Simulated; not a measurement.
Cm42+, configuration [Kr] 4d10 4f8.

All-electron calculation, scalar-relativistic Kohn-Sham, PBE, spin-polarised, spherical densities, finite nucleus; open shells are filled with parallel spins first (spin-orbit coupling, left out, can overturn this in heavy ions); Fermi nuclear charge, rms radius 5.8153 fm. Program: a radial shooting solver on a logarithmic mesh with Libxc functionals.

Energy parts (Ry):
| part | energy |
|---|---|
| total | -60339.6099 |
| kinetic | 72567.4063 |
| electron-nucleus | -147165.1934 |
| Hartree | 15142.2912 |
| exchange-correlation | -884.1140 |

Orbitals (lengths in bohr, moments of r in powers of bohr; r(max) is where P^2 peaks):
| orbital | occ. | eigenvalue (Ry) | r(max) | <1/r> |
|---|---|---|---|---|
| 1s down | 1 | -9583.343 | 0.007511 | 132.6 |
| 1s up | 1 | -9583.342 | 0.007511 | 132.6 |
| 2s up | 1 | -1921.488 | 0.04519 | 31.30 |
| 2s down | 1 | -1921.462 | 0.04519 | 31.30 |
| 2p up | 3 | -1594.916 | 0.03908 | 25.52 |
| 2p down | 3 | -1594.891 | 0.03908 | 25.52 |
| 3s up | 1 | -581.6837 | 0.1281 | 11.53 |
| 3s down | 1 | -580.9889 | 0.1280 | 11.54 |
| 3p up | 3 | -491.6833 | 0.1318 | 9.921 |
| 3p down | 3 | -490.9341 | 0.1317 | 9.933 |
| 3d up | 5 | -418.9497 | 0.1079 | 9.155 |
| 3d down | 5 | -418.3684 | 0.1078 | 9.165 |
| 4s up | 1 | -233.4995 | 0.2801 | 5.225 |
| 4s down | 1 | -232.5077 | 0.2803 | 5.214 |
| 4p up | 3 | -202.7387 | 0.2992 | 4.601 |
| 4p down | 3 | -201.8302 | 0.2994 | 4.590 |
| 4d up | 5 | -174.4294 | 0.2982 | 4.219 |
| 4d down | 5 | -173.5251 | 0.2985 | 4.207 |
| 4f up | 7 | -146.7935 | 0.2500 | 3.935 |
| 4f down | 1 | -145.7188 | 0.2506 | 3.926 |

The highest occupied level is 4f down at -1982.6 eV. For comparison, the ionisation energy in NIST's Atomic Spectra Database is 1980 eV (theoretical). In exact Kohn-Sham theory the highest level is minus the ionisation energy, but local and semilocal functionals leave it too shallow, through self-interaction and a potential that decays too fast; potentials with the right tail come closer. Spin moment in Bohr magnetons: 6.

The calculation behind this took 0.2 s (wall time) on one thread (processor not recorded).
